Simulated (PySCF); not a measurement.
Problem. Give a GFN2-xTB geometry of `c1cc(N=C)ncc1`.

Solution. 
Z-matrix in Å and degrees, rows numbered from 1:
```
C 
N   1  1.2564
C   2  1.3826  1  122.04
C   3  1.3985  2  118.47  1  -145.97
C   4  1.3805  3  118.31  2  -176.59
C   5  1.3889  4  118.99  3     1.09
C   6  1.3859  5  118.14  4    -0.80
N   7  1.3196  6  123.60  5    -0.19
H   1  1.0911  2  124.02  3     4.38
H   1  1.0807  2  118.06  3  -176.42
H   4  1.0781  3  119.53  2     4.15
H   5  1.0806  4  120.48  3  -179.55
H   6  1.0786  5  121.17  4   178.90
H   7  1.0827  6  121.20  5   179.96
```

The 6-membered ring C3–C4–C5–C6–C7–N8 has internal angles of 118.1° to 123.6° (sum 720°, against 720° for a flat polygon); it is planar, 0.00 Å rms from its mean plane, widest ring torsion 1°. Of the pairs four or more bonds apart, N8···H9 is among the closest relative to their van der Waals radii: 2.64 Å, 96 % of the sum of Bondi's values. The C–N distances run from 1.256 Å (C1=N2, drawn double) to 1.383 Å (N2–C3, drawn single), a spread of 0.127 Å.

Structure optimised with GFN2-xTB, isolated species.

Point group: C1 (no symmetry element, even within 0.4 Å). No GFN2-xTB frequencies stand behind this structure, so it isn't proved a minimum. The numbers are those of one conformer (C1–N2–C3–C4 -146°).

The numbers are calculated, not measured.

The PBE0/pcSseg-1 NMR shielding run behind this (14 atoms in its input) took 20 s (wall time) on one thread (processor not recorded).
